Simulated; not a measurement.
CH5NO2Si can be A, `N[SiH2]OC=O`, or B, `N[SiH]1OCO1`.

Program: an electronic-structure code. Geometries: PBE0-D4/def2-TZVP. ΔE: electronic, gas phase. CCSD(T)/CBS is the MP2 limit (def2-TZVPP, def2-QZVPP) plus CCSD(T) − MP2 in def2-TZVPP, frozen cores. DFT in def2-TZVPP. B3LYP here is the variant with VWN-RPA as its local correlation; programs differ in this. One conformer a species, not always the lowest.

Task: Which is lower in electronic energy at CCSD(T)/CBS, and by how much? (An estimate is asked.)

Result: the program gave: B, by 10.5 kcal/mol.

Task: Give E(B) − E(A) in kcal/mol with B2PLYP, ωB97M-V, MP2/def2-TZVPP, r2SCAN-D4, CCSD/def2-TZVPP, B3LYP-D4, B3LYP. (An estimate is asked.)

Result: Computed: B2PLYP -7.2, ωB97M-V -9.7, MP2/def2-TZVPP -10.4, r2SCAN-D4 -8.6, CCSD/def2-TZVPP -10.1, B3LYP-D4 -6.2, B3LYP -5.8. None reverses the order clearly.

Largest T1 diagnostic: 0.015.

From PBE to PBE0 (25 % exact exchange), in def2-TZVPP and without D4, E(B) − E(A) moves by −3.2 kcal/mol. In def2-TZVPP, CCSD(T) changes the Hartree–Fock value by −3.1 kcal/mol (the triples alone add +0.6 kcal/mol) and MP2 changes it by −4.1 kcal/mol.

Wall-clock times of runs on species here (10 atoms): PBE0-D4/def2-TZVPP single point (2 runs), 1.4 to 1.6 s each; CCSD(T)/def2-TZVPP single point (2 runs), 30 to 70 s each. They ran on 4 threads of AMD EPYC 9B14 or Intel Xeon 6975P-C. The hosts were shared, so the times are rough. The program was a development build.
